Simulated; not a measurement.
# A barrier at the coupled-cluster level

Start structure (C2H9AlF2O, closed shell), relaxed at PBE0-D4/def2-TZVP:

Al1  (-0.265, 0.330, -0.305)
C2  (1.560, -0.362, 0.110)
C3  (-1.281, -0.514, -1.738)
O4  (-0.314, 2.011, 0.029)
H5  (-0.656, -0.220, 2.045)
F6  (-1.264, -0.353, 1.301)
H7  (1.150, 0.068, 1.926)
F8  (0.640, 0.018, 2.734)
H9  (2.263, 0.181, 0.764)
H10  (2.048, -0.249, -0.867)
H11  (1.624, -1.428, 0.348)
H12  (-0.878, -0.248, -2.721)
H13  (-2.332, -0.208, -1.731)
H14  (-1.260, -1.606, -1.668)
H15  (-1.036, 2.580, -0.227)
(Å)

The step: C₂H₇AlO ([CH3][Al]([CH3])[OH]) + HF + HF → CH₄AlFO ([CH3][Al]([OH])[F]) + CH₄ + HF; bonds formed: C2–H7, H5–F8; dative contacts that become bonds: Al1–F6; bonds broken: Al1–C2, H5–F6, H7–F8. Computed with an electronic-structure code (basis: def2-TZVPP and def2-QZVPP); correlated methods freeze the cores. Extrapolation: Hartree–Fock as exp(−7.88 √X), correlation as X^−2.97. Energies below are by CCSD(T) at an estimated basis limit (MP2 extrapolated from triple and quadruple zeta, plus CCSD(T) − MP2 in triple zeta).

(1) What are the electronic barrier and the energy of the step, from the start structure to the end structure? (Judge from chemistry; the value comes from the calculation.)

The T1 diagnostic stays at or below 0.011.

Results:

(1) By the calculation: Barrier 13.9 kJ/mol; step energy -165.6 kJ/mol (downhill); reverse barrier, their difference, 179.5 kJ/mol. Barrier and step energy count from the start structure, the reverse barrier from the end structure.

The saddle point: One imaginary mode of 326i cm⁻¹.
```csv
pair,start (Å),saddle (Å),end (Å)
Al1–F6,2.01,1.92,1.68
C2–H7,1.91,1.58,1.09
H5–F8,1.49,1.31,0.94
Al1–C2,2.00,2.04,2.87
H5–F6,0.97,1.02,1.65
H7–F8,0.96,1.05,2.53
```

Zero-point energy (harmonic, PBE0-D4): ZPE is 288.1 kJ/mol at the start and 282.5 kJ/mol at the saddle, so the barrier goes from 13.9 to 8.3 kJ/mol.

Labels in which every atom is bracketed show which atoms are joined, not bond orders.

For scale, one of the runs: CCSD(T)/def2-TZVPP, 323 basis functions, launched by `dft run in.yaml --threads 4 --pin off --events-out ev --progress --plain --max-ram 46080MiB --backend cuda --devices 0, --max-vram 37GiB`. Time: 8 s of wall clock on 4 CPU threads of an AMD EPYC 7R13 and a share of one NVIDIA H100; the host was shared. Peak host memory: 0.87 GiB.
